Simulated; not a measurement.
Results of a calculation; reference values are marked as such.
The mendelevium ion Md+, 100 electrons, occupied as [Rn] 5f13 7s1. Code: a radial shooting solver on a logarithmic mesh with Libxc functionals. Model: scalar-relativistic Kohn-Sham, LDA (Slater exchange, Perdew-Wang correlation), spin-polarised, spherical densities, point nucleus; open shells are filled with parallel spins first (spin-orbit coupling, left out, can overturn this in heavy ions).

Unscreened Slater integrals over Kohn-Sham orbitals (cm^-1). They are taken over the spin-up orbitals. Empty in this configuration: 6d.

\begin{tabular}{lr}
integral & value \\ \hline
F0(7s,7s) & 58389 \\
F0(7s,5f) & 73944 \\
G3(7s,5f) & 3996.1 \\
F0(7s,6p) & 71456 \\
G1(7s,6p) & 7970.4 \\
F0(7s,6s) & 73281 \\
G0(7s,6s) & 2680.7 \\
F0(7s,6d) & 61559 \\
G2(7s,6d) & 27211 \\
F0(5f,5f) & 185920 \\
F2(5f,5f) & 90768 \\
F4(5f,5f) & 58931 \\
F6(5f,5f) & 43174 \\
F0(5f,6p) & 142700 \\
F2(5f,6p) & 60697 \\
G2(5f,6p) & 38941 \\
G4(5f,6p) & 28570 \\
F0(5f,6s) & 169680 \\
G3(5f,6s) & 51682 \\
F0(5f,6d) & 86507 \\
F2(5f,6d) & 22575 \\
F4(5f,6d) & 11030 \\
G1(5f,6d) & 12094 \\
G3(5f,6d) & 8707.9 \\
G5(5f,6d) & 6449.9 \\
F0(6p,6p) & 124900 \\
F2(6p,6p) & 67788 \\
F0(6p,6s) & 138820 \\
G1(6p,6s) & 82716 \\
F0(6p,6d) & 82873 \\
F2(6p,6d) & 34237 \\
G1(6p,6d) & 34709 \\
G3(6p,6d) & 21331 \\
F0(6s,6s) & 161020 \\
F0(6s,6d) & 85956 \\
G2(6s,6d) & 14023 \\
F0(6d,6d) & 66762 \\
F2(6d,6d) & 33691 \\
F4(6d,6d) & 21749 \\
\end{tabular}

Derived for the open shells (J is the average intra-shell exchange parameter used in DFT+U). 5f: F4/F2 = 0.649, F6/F2 = 0.476, J = (286 F2 + 195 F4 + 250 F6)/6435 = 7497 cm^-1.

Run time: the run behind this took 0.46 s of wall time on one thread (processor not recorded).
